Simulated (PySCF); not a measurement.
The numbers are results of PySCF 2.14.0 with B3LYP-D3(BJ)/def2-TZVP, not measurements. Gas-phase values, no solvent. One relaxed conformer stands for a flexible species; it need not be the lowest. B3LYP has the VWN-RPA correlation part, as in Gaussian. Excitations are Tamm–Dancoff values on a coarser integration grid. The basis has no diffuse functions, so Rydberg states are missing or too high.

Reference species (SMILES): `[SiH2]=CN=[SiH2]` (Si–C–N–Si torsion 180°) (neutral, multiplicity 1).

```yaml
T1 excitation (TDA): 1.34 eV
S1 excitation (TDA): 3.05 eV
S1–T1 gap (TDA): 1.71 eV
S1 oscillator strength: 0.000
```

After one change: the T1 excitation (TDA) increases by 0.74 eV; the S1 excitation (TDA) increases by 0.42 eV; the S1–T1 gap (TDA) drops by 0.32 eV; the S1 oscillator strength is nearly the same.

Question: What was changed between the two runs? The new species is one of these.
A) `C1=N[SiH2][SiH2]1`
B) `C1N=[SiH][SiH2]1`
C) `[H]/N=[SiH]/[SiH]=C` (C–Si–Si–N torsion 180°)
D) `C=[SiH]N=[SiH2]` (C–Si–N–Si torsion 32°)

Answer: C, `[H]/N=[SiH]/[SiH]=C` (C–Si–Si–N torsion 180°)
